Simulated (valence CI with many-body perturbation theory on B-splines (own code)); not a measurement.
# Ds94+: key properties

Computed by relativistic CI+MBPT: six valence electrons over a frozen Dirac-Fock core [Ne], radial functions for each j: 9 s, 9 p, 8 d, 6 f, 3 g, 1 h, with the one-electron correlation potential Σ1, the two-electron term Σ2, the three-electron term Σ3, Breit, model QED; selected CI, second order for the rest, scaled by the run's own slope (own B-spline code, finite nucleus).

The last digits are not significant, and no measured levels were compared; by estimate large intervals hold to a few tenths of a per cent, small ones and those within an open d or f shell to about a per cent. Among the levels kept, up to 1600 cm⁻¹ of a level comes from second order outside the variational space, and about a tenth of that is noise between levels of different J, which matters for small intervals.

Levels are named by their leading jj configuration (3d3/2^4 stands for four electrons in 3d with j = 3/2), which in mixed levels can hold well under half, so a name can repeat and another be missing.

Rates and lifetimes use the calculated energies. Strong lines usually hold to 10 to 20 %, long lifetimes can be off by a factor of two.

Task: What is the ground level?

Result: (3s^2 3p1/2^2 3p3/2^2) J=2, composition 67 % 3s2.3p4 3P + 33 % 3s2.3p4 1D, g = 1.303.

Task: What is the ionisation energy?

Result: 15265 eV; NIST lists 15300 ± 400 eV (theoretical).

Task: Name the longest-lived excited levels whose lifetime is computed, and their main decay.

Result: (3s^2 3p1/2^2 3p3/2 3d3/2) J=0 at 412.9 eV lives 82.6 ms, mostly by M1 to (3s^2 3p1/2^2 3p3/2 3d3/2) J=1; (3s^2 3p1/2^2 3p3/2^2) J=0 at 33.5 eV lives 31.7 ms, mostly by E2 to (3s^2 3p1/2^2 3p3/2^2) J=2; (3s^2 3p1/2^2 3p3/2 3d5/2) J=4 at 897.3 eV lives 1.54 ns, mostly by M1 to (3s^2 3p1/2^2 3p3/2 3d3/2) J=3.

Task: Among levels below 3537.6 eV, which E1 lines absorb most strongly from the ground level?

Result: to (3s^2 3p1/2 3p3/2^2 3d3/2) J=2 at 0.3955 nm, f = 0.484; to (3s^2 3p1/2 3p3/2^2 3d3/2) J=3 at 0.3979 nm, f = 0.412; to (3s^2 3p1/2 3p3/2^2 3d3/2) J=1 at 0.3909 nm, f = 0.234.

Task: Where does the other parity begin?

Result: At (3s^2 3p1/2^2 3p3/2 3d3/2) J=2, 396.4 eV.

Task: How well does LS coupling describe the low levels?

Result: Among the lowest 20 levels the leading LS term, summed over configurations, holds 45 % on average. For single configurations the figures are 45 % in LS and 100 % in jj coupling. Terms mix most in the J = 2 level at 1339.7 eV, where the leading one holds 23 %.

Task: What are the static dipole polarisabilities of the lowest levels?

Result: (3s^2 3p1/2^2 3p3/2^2) J=2 0.000401; (3s^2 3p1/2^2 3p3/2^2) J=0 0.000400 bohr³, of which the core gives 6.79e-06.

Time and hardware: the calculation behind this needed 6.9 min of wall time on one thread of Intel Xeon at 2.3 GHz. The host was shared with other jobs, which can slow a run.
